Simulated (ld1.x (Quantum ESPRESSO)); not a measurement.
Logarithmic derivatives: hydrogen, PAW

ld1.x (Quantum ESPRESSO) 7.5 input, shortened:

```
&input
   title='H', zed=1., rel=1, dft='PZ', iswitch=3,
   config='1s1 2p-2'
 /
 &inputp
   pseudotype=3, lpaw=.true., tm=.true., lloc=-1, rcloc=1.10,
   nlcc=.false.,
   which_augfun='BESSEL', rmatch_augfun=0.70
 /
3
1S  1  0   1.00   0.00  1.15  1.25  0.0
1S  1  0   0.00   4.50  1.15  1.25  0.0
2P  2  1  -2.00   0.35  0.85  0.95  0.0
 &test
   configts(1)='1s1'
 /
```

The phase is arctan(r·u′/u) with u = r·R(r), unwrapped; energies in Ry, scanned from -2 to 5 Ry. A pole is an energy at which the radial function vanishes at the test radius. The pseudo phase is shifted by a multiple of π to meet the all-electron one at the reference energy, and phase errors are pseudo minus all-electron; the curves can meet again beyond the range given. Levels narrower than the energy grid can be missing from the lists of poles.

```json
{"channel": "s", "radius (bohr)": "1.36", "reference energy (Ry)": "-0.47", "poles, all-electron": "2.16", "poles, pseudo": "2.16", "unbroken range about the reference energy with phases within 0.05 rad": "the whole range", "phase error 1 Ry above the reference energy (rad)": "-0.000"}
{"channel": "p", "radius (bohr)": "1.36", "reference energy (Ry)": "0.35", "poles, all-electron": "none", "poles, pseudo": "none", "unbroken range about the reference energy with phases within 0.05 rad": "the whole range", "phase error 1 Ry above the reference energy (rad)": "+0.000"}
```

Phases in the s channel:

| E (Ry) | all-electron | pseudo |
| --- | --- | --- |
| -2.00 | 0.867 | 0.867 |
| -1.76 | 0.790 | 0.790 |
| -1.52 | 0.690 | 0.690 |
| -1.28 | 0.557 | 0.557 |
| -1.04 | 0.381 | 0.381 |
| -0.80 | 0.149 | 0.149 |
| -0.56 | -0.132 | -0.132 |
| -0.32 | -0.431 | -0.431 |
| -0.08 | -0.700 | -0.700 |
| 0.16 | -0.916 | -0.916 |
| 0.40 | -1.080 | -1.080 |
| 0.64 | -1.203 | -1.203 |
| 0.88 | -1.298 | -1.298 |
| 1.12 | -1.372 | -1.372 |
| 1.36 | -1.432 | -1.432 |
| 1.60 | -1.481 | -1.481 |
| 1.84 | -1.523 | -1.523 |
| 2.08 | -1.560 | -1.560 |
| 2.32 | -1.592 | -1.592 |
| 2.56 | -1.621 | -1.621 |
| 2.80 | -1.648 | -1.648 |
| 3.04 | -1.673 | -1.673 |
| 3.28 | -1.697 | -1.697 |
| 3.52 | -1.720 | -1.720 |
| 3.76 | -1.743 | -1.743 |
| 4.00 | -1.766 | -1.766 |
| 4.24 | -1.789 | -1.789 |
| 4.48 | -1.813 | -1.813 |
| 4.72 | -1.838 | -1.838 |
| 4.96 | -1.864 | -1.864 |

The calculation behind this took 0.45 s (wall time) on one thread (processor not recorded).
